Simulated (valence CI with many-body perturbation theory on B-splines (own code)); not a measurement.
The numbers below are computed, except where a source is named.
**Energy levels of Ac⁶⁵⁺**

Method: configuration interaction combined with many-body perturbation theory (CI+MBPT): six valence electrons over a frozen Dirac-Fock core [Ar], radial functions for each j: 7 s, 7 p, 8 d, 6 f, 4 g, 1 h, with the one-electron correlation potential Σ1 (screened to all orders), the two-electron term Σ2, the three-electron term Σ3, Breit, model QED; selected single and double excitations, second order for the rest, scaled by the run's own slope (own B-spline code, finite nucleus).

No measured spectrum was set against this ion. As an estimate, large intervals hold to a few tenths of a per cent, small ones and those within an open d or f shell to about a per cent. Core correlation moves these levels by up to 20000 cm⁻¹, and in measured spectra 5 to 20 % of such shifts remained as error; rates that hang on mixing are uncertain with them. Among the levels kept, up to 810 cm⁻¹ of a level comes from second order outside the variational space, and about a tenth of that is noise between levels of different J, which matters for small intervals. The list stops below the first excitations out of the core. Only levels of the ground parity were solved; by the run's estimate the other parity begins above the list, which can be wrong where configurations are misplaced.

Levels 1 to 17 of 17, with energies above the lowest level, (3d3/2^4 3d5/2^2) J=4. "Leading %" is the weight of the configuration and term that name the level; weights of strongly mixed levels are sums over their largest components and can fall short, and the name can then belong to a minority configuration. In the jj column 3d3/2^4 stands for four electrons in 3d with j = 3/2.

```tsv
No.	Configuration	Term	J	E (cm⁻¹)	Leading %	g	Leading jj
1	3d⁶	³F	4	0	42	1.207	3d3/2^4 3d5/2^2 (99 %)
2	3d⁶	³P	2	86284	36	1.223	3d3/2^4 3d5/2^2 (99 %)
3	3d⁶	³P	0	293640	58		3d3/2^4 3d5/2^2 (98 %)
4	3d⁶	⁵D	3	1293400	55	1.301	3d3/2^3 3d5/2^3 (99 %)
5	3d⁶	⁵D	4	1294800	46	1.177	3d3/2^3 3d5/2^3 (99 %)
6	3d⁶	⁵D	1	1347100	41	1.212	3d3/2^3 3d5/2^3 (99 %)
7	3d⁶	³H	6	1365300	63	1.088	3d3/2^3 3d5/2^3 (100 %)
8	3d⁶	³G	5	1370200	62	1.120	3d3/2^3 3d5/2^3 (100 %)
9	3d⁶	³F	2	1451500	46	0.997	3d3/2^3 3d5/2^3 (99 %)
10	3d⁶	³D	3	1466200	34	1.063	3d3/2^3 3d5/2^3 (100 %)
11	3d⁶	³P	0	1552800	56		3d3/2^3 3d5/2^3 (97 %)
12	3d⁶	¹G	4	1611800	49	1.044	3d3/2^3 3d5/2^3 (99 %)
13	3d⁶	³P	1	1627900	73	1.267	3d3/2^3 3d5/2^3 (99 %)
14	3d⁶	¹D	2	1632700	28	1.109	3d3/2^3 3d5/2^3 (98 %)
15	3d⁶	³F	3	1633200	58	1.049	3d3/2^3 3d5/2^3 (100 %)
16	3d⁶	⁵D	2	2636200	66	1.410	3d3/2^2 3d5/2^4 (99 %)
17	3d⁶	⁵D	0	2663700	67		3d3/2^2 3d5/2^4 (99 %)
```

The ionisation energy to 3d⁵ ²D5/2 of the next ion comes out as 7433.8 eV (NIST: 7430 ± 30 eV (theoretical)). All 17 levels together are meant to be complete up to 2675500 cm⁻¹.

The run behind this took 3.3 min on one thread of Intel Xeon at 2.3 GHz. The host was shared, so the time is rough.
